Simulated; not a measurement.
Born–Oppenheimer molecular dynamics of BrGe2H7 (10 atoms, charge 0, multiplicity 1). It starts at the highest image of a converged band. Of that band: Neighbouring images differ by up to 1.3 eV, so the band resolves the path poorly. A vibrational analysis at the climbing image gives one clearly imaginary mode, 740i cm⁻¹: a first-order saddle point.

Computed with an electronic-structure code, RKS B3LYP-D4/def2-SVP.

* ensemble: NVE (velocity Verlet)
* time step: 0.5 fs
* steps asked: 200
* starting velocities drawn for: 300 K
* seed: 6991

First frame:

```xyz
10
Properties=species:S:1:pos:R:3
Ge -0.260 0.043 0.027
Ge -0.051 -0.015 2.861
H -1.140 -0.172 3.933
H 0.943 -1.187 2.855
H 0.666 1.342 2.942
H 1.266 0.148 0.344
H -0.700 1.356 -0.615
H -0.513 -1.294 -0.664
Br -3.094 -0.153 0.806
H -1.220 -0.068 1.532
```

Q: What does the run give?

A: All steps were run.

```yaml
steps_done: 200
time_covered: 100 fs
mean_temperature_over_the_second_half: 1788 K
spread_of_the_potential_energy_over_the_second_half: 30.0 meV per atom
mean_potential_energy_of_the_second_half_above_the_start: -153.8 meV per atom
```

The conserved energy stayed within 0.095 meV per atom of its start (net change 0.041 meV per atom), so the integration is sound. The kinetic energy rose, since the run started high on the potential surface and went downhill. It ends in pieces (BrGeH3 + GeH4), so much of that is their flight and rotation, not heat. A run of 0.1 ps of so small a system gives no equilibrium averages. The orbitals stay closed-shell, which can raise the energy where a bond breaks towards radicals; this wasn't checked here.

Q: What happens to the structure?

A: Between its relaxed ends the band would form Ge1–Br9, Ge2–H10 and break Ge1–Ge2, Br9–H10. These pairs go: Ge1–Br9 2.95 → 2.13 Å, Ge2–H10 1.77 → 1.56 Å, Ge1–Ge2 2.84 → 3.96 Å, Br9–H10 2.01 → 4.84 Å. In the last frame they stand as after the step (other bonds may differ from the relaxed reactants and products). Also parted: Ge1–H10 1.79 → 4.65 Å. It ends as BrGeH3 + GeH4. Pairs count as bonded within 1.25 times the sum of covalent radii (0.12 Å more for H–H). Another seed would give other details.

Q: How do temperature and energy run in time?

A: 
| time (fs) | T (K) | potential energy less start (eV) | conserved less start (meV/atom) |
| --- | --- | --- | --- |
| 0 | 300 | 0.000 | 0.00 |
| 5 | 202 | 0.102 | 0.07 |
| 10 | 166 | 0.139 | 0.06 |
| 15 | 180 | 0.124 | 0.01 |
| 20 | 137 | 0.169 | 0.09 |
| 25 | 247 | 0.055 | 0.04 |
| 30 | 332 | -0.033 | 0.02 |
| 35 | 397 | -0.100 | 0.08 |
| 40 | 580 | -0.289 | 0.04 |
| 45 | 786 | -0.503 | 0.03 |
| 50 | 1006 | -0.730 | 0.08 |
| 55 | 1310 | -1.045 | 0.02 |
| 60 | 1529 | -1.270 | 0.05 |
| 65 | 1717 | -1.465 | 0.05 |
| 70 | 1924 | -1.680 | 0.01 |
| 75 | 1982 | -1.739 | 0.07 |
| 80 | 2063 | -1.822 | 0.03 |
| 85 | 2057 | -1.817 | 0.01 |
| 90 | 1928 | -1.683 | 0.07 |
| 95 | 1914 | -1.669 | 0.03 |
| 100 | 1971 | -1.727 | 0.04 |

Time of the run: 9.9 min on 4 threads of Arm Neoverse V1, with other jobs on the host, peak memory 0.4 GiB.
